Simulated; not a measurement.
Reaction (substitution at a C–O bond): `C[O][Al]([OH])[SH]` + `NBF` → `CNBF` + `[OH][Al]([OH])[SH]`

Program: an electronic-structure code. Geometries: PBE0-D4/def2-TZVP. ΔE: electronic, gas phase. CCSD(T)/CBS is the MP2 limit (def2-TZVPP, def2-QZVPP) plus CCSD(T) − MP2 in def2-TZVPP, frozen cores. This one scheme is used for every species. Functionals use def2-TZVPP. Each species was taken in one conformer, which may not be the lowest.

```csv
level,ΔE (kJ/mol)
r2SCAN0,-26.9
MP2/def2-TZVPP,-31.0
```

(1) What does CCSD(T)/CBS give? (Estimate.)

Largest T1 diagnostic among the species: 0.012.

Results:

(1) Computed: -29.7 kJ/mol. The listed levels differ from it by 2.8, -1.3 kJ/mol.

Leaving LDA and LC-ωPBE aside and taking each functional with its dispersion term where it has one, the values, not all of them listed here, spread over 6.5 kJ/mol, from PBE-QIDH to BHLYP-D4. LDA lies −3.7 kJ/mol from PBE without D4. In def2-TZVPP, CCSD(T) changes the Hartree–Fock value by −8.5 kJ/mol (the triples alone add −0.6 kJ/mol) and MP2 changes it by −11.3 kJ/mol. At CCSD(T), def2-SVP lies +3.9 kJ/mol from the extrapolated value and def2-TZVPP +1.6 kJ/mol.

CCSD(T)/CBS has its own doubt, a few kJ/mol and more with outer-core shells, so smaller differences from it don't rank the levels.

Wall-clock times of runs on species here (6 to 10 atoms): LC-wPBE/def2-TZVPP single point (3 runs), 2 to 6 s each; PBE0-D4/def2-TZVP vibrational analysis (3 runs), 11 s to 2.3 min each. They ran on 2 to 4 threads of AMD EPYC 7R13 or Arm Neoverse V1 (where recorded). Some hosts were shared, so the times are rough. The program was a development build.
